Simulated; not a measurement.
Reactions of `[NH2][GeH2][SiH2]Cl`.

Calculated with an electronic-structure code (gas phase, PBE0-D4/def2-TZVP geometries, no zero-point term in ΔE). CCSD(T)/CBS adds triple-zeta CCSD(T) − MP2 to the extrapolated MP2 energy (def2 sets, frozen cores). This one scheme is used for every species. DFT in def2-TZVPP. For Ge outer-core shells are correlated without core-valence functions, which leaves a few kJ/mol of doubt a bond. Scalar relativity is left out up to krypton. One conformer a species, not always the lowest.

| reaction | ωB97X-V (kJ/mol) | r2SCAN-D4 (kJ/mol) |
| --- | --- | --- |
| `[NH2][GeH2][SiH2]Cl` + `FC1=CN1` → `[F][GeH2][SiH2]Cl` + `NC1=CN1` | -123 | -127 |
| `[NH2][GeH2][SiH2]Cl` + `N[SiH](O)Cl` → `[NH2][GeH2][O][SiH](N)Cl` + `[SiH3]Cl` | -59 | -52 |
| `[NH2][GeH2][SiH2]Cl` + `OBF` → `[NH2][GeH2][O]BF` + `[SiH3]Cl` | -42 | -36 |
| `[NH2][GeH2][SiH2]Cl` + `CNB(C)N` → `N[SiH2][GeH2][NH2]` + `CNB(C)Cl` | 39 | 37 |
| `[NH2][GeH2][SiH2]Cl` + NH₃ → `N[SiH2][GeH2][NH2]` + HCl | 53 | 53 |
| `[NH2][GeH2][SiH2]Cl` + H₂ → `Cl[SiH2][GeH3]` + NH₃ | -30 | -30 |
| `[NH2][GeH2][SiH2]Cl` + H₂O → `[NH2][GeH2][SiH2]O` + HCl | 3 | 2 |
| `[NH2][GeH2][SiH2]Cl` + `C[SiH](S)Cl` → `C[SiH](Cl)S[SiH2]Cl` + `[NH2][GeH3]` | -59 | -59 |
| `[NH2][GeH2][SiH2]Cl` + `N[SiH](O)F` → `[NH2][GeH2][O][SiH](N)F` + `[SiH3]Cl` | -58 | -51 |
| `[NH2][GeH2][SiH2]Cl` + `FCS` → `[NH2][GeH2][S]CF` + `[SiH3]Cl` | -51 | -51 |

Question: Give the CCSD(T)/CBS values in the same order. (Best estimate.)

Answer: the program gave: -117, -55, -39, 37, 53, -29, 6, -60, -54, -51 kJ/mol.

Largest T1 diagnostic: 0.015, for `NC1=CN1`.

Wall-clock times of runs on species here (2 to 14 atoms): PBE0-D4/def2-TZVPP single point (25 runs), 0.05 to 7.5 s each on 2 to 4 threads, plus one NVIDIA H100 GPU for 3 of the runs; PBE0-D4/def2-TZVP vibrational analysis (17 runs), 0.15 s to 2.7 min each on 2 to 4 threads. They ran on various AMD EPYC and Arm Neoverse processors (where recorded). Some hosts and some GPUs were shared, and the program was a development build.
